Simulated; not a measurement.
Question: The francium ion Fr3+, configuration [Hg] 6p4. Method: Dirac Kohn-Sham, PBE, spin-unpolarised, spherical densities, point nucleus; open shells fill j = l - 1/2 first; computed with a radial shooting solver on a logarithmic mesh with Libxc functionals.

Spin-orbit splittings of the eigenvalues, e(l+1/2) - e(l-1/2), with zeta = 2 splitting/(2l+1) and mean radii in bohr:

| shell | occ. | splitting (eV) | zeta (eV) | <r> j=l-1/2 | <r> j=l+1/2 |
|---|---|---|---|---|---|
| 2p | 6 | 2910 | 1940 | 0.05011 | 0.05967 |
| 3p | 6 | 660.4 | 440.3 | 0.1506 | 0.1679 |
| 3d | 10 | 137.5 | 55.02 | 0.1453 | 0.1505 |
| 4p | 6 | 167.1 | 111.4 | 0.3495 | 0.3849 |
| 4d | 10 | 31.07 | 12.43 | 0.3850 | 0.3960 |
| 4f | 14 | 7.620 | 2.177 | 0.3944 | 0.4001 |
| 5p | 6 | ? | ? | 0.7890 | 0.8713 |
| 5d | 10 | 4.995 | 1.998 | 1.013 | 1.045 |
| 6p | 4 | 5.468 | 3.646 | 1.931 | 2.142 |

Estimate the 5p splitting.

Answer: 35.82 eV (zeta = 23.88 eV).

Cost: the calculation behind this took 0.21 s (wall time) on one thread (processor not recorded).
